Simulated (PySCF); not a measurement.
A GIAO shielding run with PySCF 2.14.0 with density-fitted response routines (density fitting, non-relativistic, gas phase) on `CCO[Si@@H](O)C#C[SiH3]`, C4H10O2Si2:

```
$ OMP_NUM_THREADS=1 python probes_run.py task.json out

{"job": {"kind": "nmr", "xc": "PBE0", "basis": "pcSseg-1"}, "charge": 0, "multiplicity": 1}
C     -2.856056     1.068131    -0.106173
C     -1.905158    -0.049951     0.294076
O     -1.425713    -0.690221    -0.851966
Si    -0.106828    -1.630382    -1.001316
O     -0.007238    -1.990670    -2.576481
C      1.369382    -0.680755    -0.381004
C      2.289481    -0.023398     0.052355
Si     3.704306     0.979924     0.689896
H     -2.331285     1.798048    -0.717267
H     -3.685077     0.664455    -0.682029
H     -3.244450     1.560250     0.781120
H     -1.065898     0.355214     0.872998
H     -2.425052    -0.785269     0.921392
H     -0.212829    -2.917506    -0.327030
H     -0.276017    -1.355780    -3.235438
H      4.610007     1.272906    -0.423965
H      4.390807     0.204900     1.727139
H      3.168859     2.226420     1.248542
```

Hardware: 1 thread of an Arm Neoverse N1, shared host. The job also computes population analyses, field gradients.

Q: How large is the calculation?

A: 78 electrons, 200 basis functions and 1084 auxiliary functions.

Q: How long does it take, and how much memory does it need?

A: 61 s of wall time, with 14 SCF cycles and 5 response iterations; peak memory 0.83 GiB. Times on a shared host scatter by some tens of per cent.
